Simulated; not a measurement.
Reactions of `C[CH]([AlH2])[GeH3]`.

Calculated with an electronic-structure code (gas phase, PBE0-D4/def2-TZVP geometries, no zero-point term in ΔE). CBS: MP2 limit from def2 TZ/QZ plus the TZ coupled-cluster correction, frozen cores. This one scheme is used for every species. Functionals use def2-TZVPP. For Br, Ge, Ti outer-core shells are correlated without core-valence functions, which leaves a few kJ/mol of doubt a bond. Scalar relativity is left out up to krypton. One conformer a species, not always the lowest. Close contacts that the SMILES don't draw, and that count in the energies: O···Al 2.06 Å in `C[CH]([AlH2])OC=O`; Cl···Al 2.56 Å in `C[CH]([AlH2])B(O)Cl`.

```
                                                                                         reaction  r2SCAN-D4 (kcal/mol)  ωB97X-V (kcal/mol)  CCSD(T)/CBS(def2) (kcal/mol)
                    `C[CH]([AlH2])[GeH3]` + `NCc1ccccc1` → `[GeH3][c]1ccccc1` + `C[CH]([AlH2])CN`                   6.7                 5.8                           6.0
                               `C[CH]([AlH2])[GeH3]` + `NBBF` → `N[BH][GeH3]` + `C[CH]([AlH2])BF`                 -19.4               -17.3                         -16.6
                                   `C[CH]([AlH2])[GeH3]` + `CBS` → `CB[S][GeH3]` + `C[CH2][AlH2]`                 -12.0               -11.7                         -10.4
                  `C[CH]([AlH2])[GeH3]` + `C[SiH2]CBr` → `C[SiH2][CH2][AlH2]` + `C[CH]([GeH3])Br`                  -6.4                -5.8                          -5.9
                            `C[CH]([AlH2])[GeH3]` + `CC#CCC` → `CC#[C][GeH3]` + `CC[CH](C)[AlH2]`                   0.6                 0.0                           0.5
                          `C[CH]([AlH2])[GeH3]` + `O=COCS` → `S[CH2][GeH3]` + `C[CH]([AlH2])OC=O`                   0.4                 1.1                           1.3
`C[CH]([AlH2])[GeH3]` + `[OH][Ti]([OH])([F])[F]` → `C[O][Ti]([OH])([F])[F]` + `[AlH2][CH2][GeH3]`                   3.4                 3.6                           4.5
                                    `C[CH]([AlH2])[GeH3]` + `OBCl` → `C[CH]([AlH2])B(O)Cl` + GeH₄                 -13.7               -11.4                          -9.6
              `C[CH]([AlH2])[GeH3]` + `N[SiH2][SiH3]` → `[AlH2][NH][SiH2][SiH3]` + `C[CH2][GeH3]`                 -27.3               -27.0                         -27.0
                                      `C[CH]([AlH2])[GeH3]` + HCl → `[AlH2][Cl]` + `C[CH2][GeH3]`                 -41.8               -41.7                         -40.8
```

Largest T1 diagnostic: 0.023, for `[OH][Ti]([OH])([F])[F]`.

Wall-clock times of runs on species here (2 to 17 atoms): PBE0-D4/def2-TZVPP single point (30 runs), 0.2 to 8 s each on 2 to 4 threads, plus one NVIDIA H100 GPU for 4 of the runs; wB97X-V/def2-TZVPP single point (30 runs), 0.6 to 15 s each on 2 to 4 threads, plus one NVIDIA H100 GPU for 4 of the runs; PBE0-D4/def2-TZVP relaxation (30 runs), 0.65 to 76 s each on 2 to 4 threads, plus one NVIDIA H100 GPU for 6 of the runs; PBE0-D4/def2-TZVP vibrational analysis (16 runs), 1.5 s to 3.5 min each on 2 to 4 threads, plus one NVIDIA H100 GPU for 2 of the runs. They ran on various AMD EPYC, Arm Neoverse and Intel Xeon processors (where recorded). Some hosts and some GPUs were shared with other jobs. The program was a development build.
